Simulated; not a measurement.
Input:

Input:
```yaml
crystal:
  periodic: [false, false, false]
  atoms:
    - {symbol: C, position_ang: [-0.00000000, -0.00000000, -1.28727519]}
    - {symbol: C, position_ang: [0.00000000, 0.00000000, 0.00000000]}
    - {symbol: C, position_ang: [0.00000000, 0.00000000, 1.28727519]}
basis:
  gaussian:
    orbitals: def2-TZVP
hamiltonian:
  xc: {name: r2SCAN}
relax: {f_tol: 0.003, max_steps: 100}
```

Q: Predict the final energy.

A: -114.00810 Eh (r2SCAN/def2-TZVP). The basis has 93 functions.
